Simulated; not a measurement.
Results of a calculation; reference values are marked as such.
Species: the barium ion Ba2+. Configuration: [Kr] 4d10 5s2 5p5 6s1 (not the ground configuration).

Level of theory: Dirac Kohn-Sham, LDA (Slater exchange, Perdew-Wang correlation), spin-unpolarised, spherical densities, point nucleus; open shells fill j = l - 1/2 first (a radial shooting solver on a logarithmic mesh with Libxc functionals).

Energy parts (eV):
part                      energy
total                 -221277.55
kinetic                236176.35
electron-nucleus      -537385.81
Hartree                 85137.48
exchange-correlation    -5205.58

Orbitals (lengths in bohr, moments of r in powers of bohr):
| orbital | occ. | eigenvalue (eV) | <r^4> | small-component weight |
|---|---|---|---|---|
| 1s1/2 | 2 | -37208.70 | 2.080e-06 | 4.27e-02 |
| 2s1/2 | 2 | -5895.284 | 0.0003467 | 9.22e-03 |
| 2p1/2 | 2 | -5556.757 | 0.0002191 | 9.26e-03 |
| 2p3/2 | 4 | -5175.507 | 0.0002689 | 8.74e-03 |
| 3s1/2 | 2 | -1258.194 | 0.01446 | 2.78e-03 |
| 3p1/2 | 2 | -1115.850 | 0.01357 | 2.73e-03 |
| 3p3/2 | 4 | -1042.191 | 0.01586 | 2.59e-03 |
| 3d3/2 | 4 | -791.5424 | 0.01241 | 2.47e-03 |
| 3d5/2 | 6 | -775.8223 | 0.01303 | 2.43e-03 |
| 4s1/2 | 2 | -260.8841 | 0.3846 | 8.45e-04 |
| 4p1/2 | 2 | -209.1213 | 0.4595 | 7.81e-04 |
| 4p3/2 | 4 | -193.6289 | 0.5361 | 7.34e-04 |
| 4d3/2 | 4 | -108.9302 | 0.8821 | 5.93e-04 |
| 4d5/2 | 6 | -106.2955 | 0.9272 | 5.80e-04 |
| 5s1/2 | 2 | -50.4408 | 12.27 | 1.87e-04 |
| 5p1/2 | 2 | -36.4813 | 20.11 | 1.50e-04 |
| 5p3/2 | 3 | -34.1782 | 23.67 | 1.40e-04 |
| 6s1/2 | 1 | -14.4628 | 347.7 | 4.11e-05 |

The highest occupied level is 6s1/2 at -14.463 eV. Summed over all electrons, <r^2> = 54.41 bohr^2, which gives a Langevin (diamagnetic) susceptibility term of -43.1 x 10^-6 cm^3/mol. The density falls to 0.001 e/bohr^3 at r = 4.54 bohr.

Timing: the calculation behind this took 0.11 s of wall time on one thread (processor not recorded).
